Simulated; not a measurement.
Nudged elastic band run: ClH5OSi2

input.yaml

```yaml
crystal:
  periodic: [false, false, false]
  atoms:
    - { symbol: Si, position_ang: [0.40661, 1.53367, 0.265014] }
    - { symbol: O, position_ang: [-0.397809, 0.176376, -0.266008] }
    - { symbol: Si, position_ang: [-0.557086, -1.454344, -0.358806] }
    - { symbol: Cl, position_ang: [1.123473, -2.369204, 0.434938] }
    - { symbol: H, position_ang: [0.679941, 2.413811, -0.90506] }
    - { symbol: H, position_ang: [1.690156, 1.147478, 0.918156] }
    - { symbol: H, position_ang: [-0.454773, 2.258871, 1.241178] }
    - { symbol: H, position_ang: [-1.731532, -1.89436, 0.435423] }
    - { symbol: H, position_ang: [-0.67048, -1.858597, -1.781836] }
basis:
  gaussian: { orbitals: def2-SVP }
hamiltonian:
  xc: r2scan
  dispersion: d4
neb:
  order_check: false
  images: 7
  f_tol: 0.05
  max_iterations: 60
  final_atoms:
    - { symbol: Si, position_ang: [0.27585286, 1.37917974, 0.29310734] }
    - { symbol: O, position_ang: [-0.34657137, -0.00440144, -0.54385741] }
    - { symbol: Si, position_ang: [-0.73850384, -1.6074727, 0.6465864] }
    - { symbol: Cl, position_ang: [1.08753928, -2.51860681, -0.08733202] }
    - { symbol: H, position_ang: [0.73784688, 2.29906585, -0.78106662] }
    - { symbol: H, position_ang: [1.39872089, 0.97090789, 1.17289818] }
    - { symbol: H, position_ang: [-0.87004, 1.93312606, 1.04741051] }
    - { symbol: H, position_ang: [0.17246943, -0.3319572, -1.30232085] }
    - { symbol: H, position_ang: [-1.62881414, -2.1661404, -0.46242653] }
  initial_path:
    images:
      - { positions_ang: [[0.40661, 1.53367, 0.265014], [-0.397809, 0.176376, -0.266008], [-0.557086, -1.454344, -0.358806], [1.123473, -2.369204, 0.434938], [0.679941, 2.413811, -0.90506], [1.690156, 1.147478, 0.918156], [-0.454773, 2.258871, 1.241178], [-1.731532, -1.89436, 0.435423], [-0.67048, -1.858597, -1.781836]] }
      - { positions_ang: [[0.39923791, 1.49108792, 0.27755681], [-0.22605469, 0.07247068, -0.14176682], [-0.58657486, -1.443179, -0.3839712], [0.90982676, -2.57481329, 0.35208245], [0.62324525, 2.29747836, -0.95213157], [1.64132099, 1.32760236, 0.96546376], [-0.56477338, 2.17172306, 1.16047671], [-1.44717949, -1.67007943, 0.51130804], [-0.66054848, -1.71858967, -1.80601918]] }
      - { positions_ang: [[0.39186582, 1.44850584, 0.29009963], [-0.05430039, -0.03143464, -0.01752564], [-0.61606372, -1.432014, -0.40913641], [0.69618051, -2.78042258, 0.2692269], [0.5665495, 2.18114573, -0.99920313], [1.59248599, 1.50772671, 1.01277152], [-0.67477376, 2.08457513, 1.07977542], [-1.16282699, -1.44579886, 0.58719308], [-0.65061697, -1.57858233, -1.83020236]] }
      - { positions_ang: [[0.38449373, 1.40592376, 0.30264244], [0.11745392, -0.13533995, 0.10671555], [-0.64555258, -1.420849, -0.43430161], [0.48253427, -2.98603187, 0.18637135], [0.50985375, 2.06481309, -1.0462747], [1.54365098, 1.68785107, 1.06007928], [-0.78477414, 1.99742719, 0.99907413], [-0.87847448, -1.22151829, 0.66307811], [-0.64068545, -1.438575, -1.85438555]] }
      - { positions_ang: [[0.37712164, 1.36334168, 0.31518526], [0.28920822, -0.23924527, 0.23095673], [-0.67504144, -1.409684, -0.45946682], [0.26888803, -3.19164116, 0.1035158], [0.45315799, 1.94848046, -1.09334627], [1.49481597, 1.86797542, 1.10738703], [-0.89477452, 1.91027925, 0.91837284], [-0.59412197, -0.99723772, 0.73896315], [-0.63075393, -1.29856766, -1.87856873]] }
      - { positions_ang: [[0.35180445, 1.36730119, 0.30966578], [0.13026333, -0.18053431, 0.03725319], [-0.69090704, -1.45913117, -0.18295352], [0.47355084, -3.02338257, 0.05580385], [0.52433022, 2.03612681, -1.01527636], [1.4707922, 1.64370854, 1.12376482], [-0.88859089, 1.91599096, 0.95063226], [-0.40247412, -0.83091759, 0.22864215], [-0.88026898, -1.51546085, -1.52453318]] }
      - { positions_ang: [[0.32648725, 1.37126071, 0.3041463], [-0.02868157, -0.12182335, -0.15645034], [-0.70677264, -1.50857835, 0.09355979], [0.67821366, -2.85512399, 0.00809189], [0.59550244, 2.12377316, -0.93720644], [1.44676843, 1.41944165, 1.14014261], [-0.88240726, 1.92170266, 0.98289168], [-0.21082627, -0.66459746, -0.28167885], [-1.12978404, -1.73235403, -1.17049763]] }
      - { positions_ang: [[0.30117006, 1.37522023, 0.29862682], [-0.18762647, -0.06311239, -0.35015388], [-0.72263824, -1.55802552, 0.37007309], [0.88287647, -2.6868654, -0.03962006], [0.66667466, 2.21141951, -0.85913653], [1.42274466, 1.19517477, 1.1565204], [-0.87622363, 1.92741436, 1.0151511], [-0.01917842, -0.49827733, -0.79199985], [-1.37929909, -1.94924722, -0.81646208]] }
      - { positions_ang: [[0.27585286, 1.37917974, 0.29310734], [-0.34657137, -0.00440144, -0.54385741], [-0.73850384, -1.6074727, 0.6465864], [1.08753928, -2.51860681, -0.08733202], [0.73784688, 2.29906585, -0.78106662], [1.39872089, 0.97090789, 1.17289818], [-0.87004, 1.93312606, 1.04741051], [0.17246943, -0.3319572, -1.30232085], [-1.62881414, -2.1661404, -0.46242653]] }
```

Launched with:

```bash
$ dft run input.yaml --threads 2 --pin off --max-ram 3072MiB --backend cpu --events-out ev --progress --plain --runs-dir out
```

Output, in part (warnings, iteration lines, the closing report on the highest movable image, with atoms numbered from 0):

```
NEB end point (image 0): max|allowed force component| = 8.201e-3 eV/Å (the criterion of neb.relax_end_points is 1.000e-2)
NEB end point (image 8): max|allowed force component| = 1.575e-2 eV/Å (the criterion of neb.relax_end_points is 1.000e-2)
NEB iter   1: max|band force component| = 8.482e1 eV/Å  barrier→ = 23.3059 eV  barrier← = 20.8380 eV  Δτ_max = 0.1993 Å  (232 SCF iters)
NEB iter   2: max|band force component| = 2.211e1 eV/Å  barrier→ = 11.5434 eV  barrier← = 9.0754 eV  Δτ_max = 0.2000 Å  (231 SCF iters)
NEB iter   3: max|band force component| = 1.379e1 eV/Å  barrier→ = 7.8538 eV  barrier← = 5.3859 eV  Δτ_max = 0.1966 Å  (229 SCF iters)
NEB iter   4: max|band force component| = 7.017e0 eV/Å  barrier→ = 5.4717 eV  barrier← = 3.0038 eV  Δτ_max = 0.2000 Å  (224 SCF iters)
NEB iter   5: max|band force component| = 3.481e0 eV/Å  barrier→ = 4.3996 eV  barrier← = 1.9317 eV  Δτ_max = 0.1962 Å  (229 SCF iters)
NEB iter   6: max|band force component| = 2.658e0 eV/Å  barrier→ = 3.8700 eV  barrier← = 1.4020 eV  Δτ_max = 0.2000 Å  (224 SCF iters)
NEB iter   7: max|band force component| = 2.556e0 eV/Å  barrier→ = 3.7116 eV  barrier← = 1.2436 eV  Δτ_max = 0.2000 Å  (208 SCF iters)
NEB iter   8: max|band force component| = 2.606e0 eV/Å  barrier→ = 3.9866 eV  barrier← = 1.5187 eV  Δτ_max = 0.1029 Å  (218 SCF iters)
NEB iter   9: max|band force component| = 2.592e0 eV/Å  barrier→ = 4.2164 eV  barrier← = 1.7484 eV  Δτ_max = 0.0999 Å  (205 SCF iters)
NEB iter  10: max|band force component| = 2.434e0 eV/Å  barrier→ = 4.0315 eV  barrier← = 1.5636 eV  Δτ_max = 0.1018 Å  (207 SCF iters)
NEB iter  11: max|band force component| = 2.063e0 eV/Å  barrier→ = 3.7480 eV  barrier← = 1.2801 eV  Δτ_max = 0.1007 Å  (210 SCF iters)
NEB iter  12: max|band force component| = 2.828e0 eV/Å  barrier→ = 3.6221 eV  barrier← = 1.1542 eV  Δτ_max = 0.0503 Å  (207 SCF iters)
NEB iter  13: max|band force component| = 9.331e-1 eV/Å  barrier→ = 3.3932 eV  barrier← = 0.9253 eV  Δτ_max = 0.1015 Å  (207 SCF iters)
NEB iter  14: max|band force component| = 5.963e-1 eV/Å  barrier→ = 3.2620 eV  barrier← = 0.7940 eV  Δτ_max = 0.1000 Å  (206 SCF iters)
NEB iter  15: max|band force component| = 5.094e-1 eV/Å  barrier→ = 3.1782 eV  barrier← = 0.7102 eV  Δτ_max = 0.2000 Å  (204 SCF iters)
NEB iter  16: max|band force component| = 1.040e0 eV/Å  barrier→ = 3.5811 eV  barrier← = 1.1131 eV  Δτ_max = 0.1006 Å  (218 SCF iters)
NEB iter  17: max|band force component| = 9.554e-1 eV/Å  barrier→ = 3.6075 eV  barrier← = 1.1396 eV  Δτ_max = 0.1028 Å  (206 SCF iters)
NEB iter  18: max|band force component| = 6.167e-1 eV/Å  barrier→ = 3.5063 eV  barrier← = 1.0383 eV  Δτ_max = 0.1014 Å  (204 SCF iters)
NEB iter  19: max|band force component| = 5.973e-1 eV/Å  barrier→ = 3.4285 eV  barrier← = 0.9606 eV  Δτ_max = 0.0504 Å  (204 SCF iters)
NEB iter  20: max|band force component| = 7.881e-1 eV/Å  barrier→ = 3.3688 eV  barrier← = 0.9009 eV  Δτ_max = 0.0501 Å  (202 SCF iters)
NEB iter  21: max|band force component| = 8.436e-1 eV/Å  barrier→ = 3.2936 eV  barrier← = 0.8257 eV  Δτ_max = 0.0502 Å  (204 SCF iters)
NEB iter  22: max|band force component| = 6.873e-1 eV/Å  barrier→ = 3.2258 eV  barrier← = 0.7578 eV  Δτ_max = 0.1002 Å  (205 SCF iters)
NEB iter  23: max|band force component| = 8.647e-1 eV/Å  barrier→ = 3.1039 eV  barrier← = 0.6360 eV  Δτ_max = 0.1011 Å  (202 SCF iters)
NEB iter  24: max|band force component| = 5.353e-1 eV/Å  barrier→ = 2.9955 eV  barrier← = 0.5275 eV  Δτ_max = 0.2000 Å  (201 SCF iters)
NEB iter  25: max|band force component| = 1.395e0 eV/Å  barrier→ = 2.9007 eV  barrier← = 0.4327 eV  Δτ_max = 0.1001 Å  (220 SCF iters)
NEB iter  26: max|band force component| = 3.860e-1 eV/Å  barrier→ = 2.8220 eV  barrier← = 0.3541 eV  CI = image 3  Δτ_max = 0.2000 Å  (205 SCF iters)
NEB iter  27: max|band force component| = 1.555e0 eV/Å  barrier→ = 2.8737 eV  barrier← = 0.4057 eV  CI = image 3  Δτ_max = 0.1001 Å  (200 SCF iters)
NEB iter  28: max|band force component| = 1.680e0 eV/Å  barrier→ = 2.8788 eV  barrier← = 0.4109 eV  CI = image 3  Δτ_max = 0.1985 Å  (202 SCF iters)
NEB iter  29: max|band force component| = 1.694e0 eV/Å  barrier→ = 2.8774 eV  barrier← = 0.4095 eV  CI = image 3  Δτ_max = 0.1986 Å  (199 SCF iters)
NEB iter  30: max|band force component| = 1.631e0 eV/Å  barrier→ = 2.8871 eV  barrier← = 0.4192 eV  CI = image 3  Δτ_max = 0.1997 Å  (198 SCF iters)
NEB iter  31: max|band force component| = 1.590e0 eV/Å  barrier→ = 2.9618 eV  barrier← = 0.4938 eV  CI = image 3  Δτ_max = 0.1995 Å  (200 SCF iters)
NEB iter  32: max|band force component| = 1.470e0 eV/Å  barrier→ = 3.0436 eV  barrier← = 0.5757 eV  CI = image 3  Δτ_max = 0.1967 Å  (198 SCF iters)
NEB iter  33: max|band force component| = 1.499e0 eV/Å  barrier→ = 3.5512 eV  barrier← = 1.0833 eV  CI = image 3  Δτ_max = 0.1005 Å  (210 SCF iters)
NEB iter  34: max|band force component| = 1.405e0 eV/Å  barrier→ = 3.4841 eV  barrier← = 1.0161 eV  CI = image 3  Δτ_max = 0.2000 Å  (202 SCF iters)
NEB iter  35: max|band force component| = 1.198e0 eV/Å  barrier→ = 3.3801 eV  barrier← = 0.9122 eV  CI = image 3  Δτ_max = 0.1974 Å  (197 SCF iters)
NEB iter  36: max|band force component| = 8.841e-1 eV/Å  barrier→ = 3.3480 eV  barrier← = 0.8801 eV  CI = image 3  Δτ_max = 0.1548 Å  (204 SCF iters)
NEB iter  37: max|band force component| = 6.009e-1 eV/Å  barrier→ = 3.4235 eV  barrier← = 0.9555 eV  CI = image 3  Δτ_max = 0.0803 Å  (195 SCF iters)
NEB iter  38: max|band force component| = 5.327e-1 eV/Å  barrier→ = 3.3746 eV  barrier← = 0.9067 eV  CI = image 3  Δτ_max = 0.1727 Å  (201 SCF iters)
NEB iter  39: max|band force component| = 1.687e-1 eV/Å  barrier→ = 3.3730 eV  barrier← = 0.9050 eV  CI = image 3  Δτ_max = 0.1118 Å  (202 SCF iters)
NEB iter  40: max|band force component| = 3.276e-1 eV/Å  barrier→ = 3.3624 eV  barrier← = 0.8945 eV  CI = image 3  Δτ_max = 0.0564 Å  (204 SCF iters)
NEB iter  41: max|band force component| = 2.488e-1 eV/Å  barrier→ = 3.3535 eV  barrier← = 0.8856 eV  CI = image 3  Δτ_max = 0.0568 Å  (202 SCF iters)
NEB iter  42: max|band force component| = 1.822e-1 eV/Å  barrier→ = 3.3463 eV  barrier← = 0.8784 eV  CI = image 3  Δτ_max = 0.0564 Å  (205 SCF iters)
NEB iter  43: max|band force component| = 1.033e-1 eV/Å  barrier→ = 3.3416 eV  barrier← = 0.8737 eV  CI = image 3  Δτ_max = 0.0563 Å  (204 SCF iters)
NEB iter  44: max|band force component| = 6.180e-2 eV/Å  barrier→ = 3.3389 eV  barrier← = 0.8710 eV  CI = image 3  Δτ_max = 0.0565 Å  (199 SCF iters)
NEB iter  45: max|band force component| = 5.259e-2 eV/Å  barrier→ = 3.3379 eV  barrier← = 0.8699 eV  CI = image 3  Δτ_max = 0.0558 Å  (191 SCF iters)
NEB iter  46: max|band force component| = 7.568e-2 eV/Å  barrier→ = 3.3374 eV  barrier← = 0.8695 eV  CI = image 3  Δτ_max = 0.0281 Å  (199 SCF iters)
NEB iter  47: max|band force component| = 7.457e-2 eV/Å  barrier→ = 3.3374 eV  barrier← = 0.8694 eV  CI = image 3  Δτ_max = 0.0281 Å  (202 SCF iters)
NEB iter  48: max|band force component| = 6.306e-2 eV/Å  barrier→ = 3.3373 eV  barrier← = 0.8694 eV  CI = image 3  Δτ_max = 0.0281 Å  (193 SCF iters)
NEB iter  49: max|band force component| = 4.473e-2 eV/Å  barrier→ = 3.3372 eV  barrier← = 0.8693 eV  CI = image 3  Δτ_max = 0.0000 Å  (392 SCF iters)
Total energy: -30392.57691410 eV, -1116.9066007646 hartree
Atom 0 at     0.362626     1.376025     0.247631 Å, force    -0.000840    -0.002076     0.000635 eV/Å
Atom 1 at     0.068213    -0.248644     0.677015 Å, force     0.004317     0.001312    -0.005870 eV/Å
Atom 2 at    -0.716240    -1.692005    -0.269636 Å, force     0.000210     0.000787     0.002281 eV/Å
Atom 3 at     0.836509    -3.074034    -0.475499 Å, force    -0.001948     0.001021    -0.000648 eV/Å
Atom 4 at     1.075535     1.352779    -1.059248 Å, force     0.001565     0.000556     0.000950 eV/Å
Atom 5 at     1.184111     2.011853     1.311048 Å, force    -0.001718     0.000298     0.001274 eV/Å
Atom 6 at    -0.940332     2.087428     0.117185 Å, force    -0.000334    -0.000093    -0.001799 eV/Å
Atom 7 at    -0.974165    -0.769126     1.085903 Å, force    -0.001084    -0.001552     0.003441 eV/Å
Atom 8 at    -0.807757    -1.090576    -1.651400 Å, force    -0.000169    -0.000253    -0.000264 eV/Å
Dipole moment:    -0.117209     0.552287     0.036365 e Å
```

The run converged. The profile has 2 maxima (images 3, 6) with wells between them (image 5): this band takes more than one step, which may be the mechanism or a detour left from its start path. Neighbouring images differ by up to 3.3 eV, so the band resolves the path poorly. A vibrational analysis at the climbing image gives one clearly imaginary mode, 1370i cm⁻¹: a first-order saddle point. The orbitals stay closed-shell, which can raise the energy where a bond breaks towards radicals; this wasn't checked here.

Final band (atoms are numbered from 1 in the order of the input):

```
image  path coordinate (Å)  energy (kcal/mol)  Si3–H8 (Å)  O2–H8 (Å)
    0                 0.00                0.0        1.48       2.56
    1                 1.46                0.7        1.49       2.57
    2                 2.92                1.0        1.48       2.53
    3                 4.38               77.0        1.66       1.23
    4                 6.02               57.1        2.55       0.97
    5                 7.66               56.8        2.57       0.97
    6                 9.30               58.1        2.59       0.97
    7                10.94               57.8        2.53       0.97
    8                12.58               56.9        2.50       0.98
```

Time of the run: 16 min on 2 threads of AMD EPYC 7R43 64-Core Processor (Zen 3), on a shared host, peak memory 0.18 GiB.
